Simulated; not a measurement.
Isolated molecules relaxed with PBE0-D4/def2-TZVP; ΔE leaves out vibrations. CCSD(T)/CBS is the MP2 limit (def2-TZVPP, def2-QZVPP) plus CCSD(T) − MP2 in def2-TZVPP, frozen cores. DFT in def2-TZVPP. B3LYP here is the variant with VWN-RPA as its local correlation; programs differ in this. One conformer a species, not always the lowest.

Reaction (formal exchange of groups at the Si–H bond): `FC1O[SiH2]1` + `FC(F)(Cl)C[SiH3]` → `F[C@H]1O[Si@H]1[SiH3]` + `CC(F)(F)Cl`

`FC1O[SiH2]1`:

Z-matrix (Å, degrees):
```
C
O 1 1.418
Si 1 1.819 2 61.0
F 1 1.360 2 112.6 3 113.9
H 1 1.089 2 113.7 3 -121.2
H 3 1.476 1 120.6 2 99.0
H 3 1.478 1 123.6 2 -96.1
```

`FC(F)(Cl)C[SiH3]`:

Cartesian coordinates in Å:
```
F -0.514 -1.690 0.974
C -0.735 -1.124 -0.225
F 0.122 -1.695 -1.089
Cl -2.385 -1.576 -0.733
C -0.541 0.363 -0.169
Si 1.192 0.916 0.367
H -1.277 0.778 0.523
H -0.757 0.773 -1.158
H 1.494 0.434 1.737
H 1.185 2.401 0.355
H 2.216 0.419 -0.583
```

`F[C@H]1O[Si@H]1[SiH3]`:

```xyz
10

F    -1.226    1.763    1.032
C    -1.374    1.214   -0.205
O    -0.276    1.467   -1.048
Si   -0.343   -0.199   -0.738
Si    1.318   -1.048    0.657
H    -2.333    1.521   -0.621
H    -0.749   -1.016   -1.911
H     0.923   -2.417    1.082
H     1.456   -0.161    1.836
H     2.605   -1.124   -0.084
```

`CC(F)(F)Cl`:

```xyz
8

C     0.224   -0.430   -0.661
C    -0.111    0.344    0.578
F     0.034   -0.416    1.675
F     0.708    1.399    0.723
Cl   -1.785    0.952    0.551
H    -0.441   -1.287   -0.750
H     1.257   -0.772   -0.582
H     0.114    0.210   -1.535
```

```csv
level,ΔE (kJ/mol),difference from CCSD(T)/CBS
PBE-D4,-31.5,-13.9
B3LYP-D4,-21.2,-3.6
ωB97M-V,-12.7,4.9
B2PLYP,-18.2,-0.6
PBE,-32.6,-15.0
r2SCAN,-24.4,-6.8
PBE0,-28.7,-11.1
MP2/def2-TZVPP,-10.7,6.9
SCS-MP2/def2-TZVPP,-10.4,7.2
CCSD/def2-TZVPP,-15.8,1.8
HF/def2-QZVPP,-13.2,4.4
MP2/def2-QZVPP,-11.2,6.4
SCS-MP2/def2-QZVPP,-11.0,6.6
HF/CBS(def2),-13.1,4.5
MP2/CBS(def2),-11.8,5.8
CCSD/CBS(def2),-16.8,0.8
CCSD(T)/CBS,-17.6,0
```

Largest T1 diagnostic among the species: 0.016.

From PBE to PBE0 (25 % exact exchange), in def2-TZVPP and without D4, ΔE moves by +3.9 kJ/mol.

CCSD(T)/CBS has its own doubt, a few kJ/mol and more with outer-core shells, so smaller differences from it don't rank the levels.

Wall-clock times of runs on species here (7 to 11 atoms): PBE-D4/def2-TZVPP single point (4 runs), 1.8 to 3.1 s each; B3LYP-D4/def2-TZVPP single point (4 runs), 3.1 to 6.5 s each; B97M-V/def2-TZVPP single point (2 runs), 5.5 to 8 s each; MP2/def2-QZVPP single point (4 runs), 13 to 30 s each; PBE0-D4/def2-TZVP relaxation (4 runs), 14 to 38 s each; CCSD(T)/def2-TZVPP single point (4 runs), 45 s to 5.5 min each. They ran on 2 to 4 threads of various Arm Neoverse and Intel Xeon processors. The hosts were shared, so the times are rough. The program was a development build.
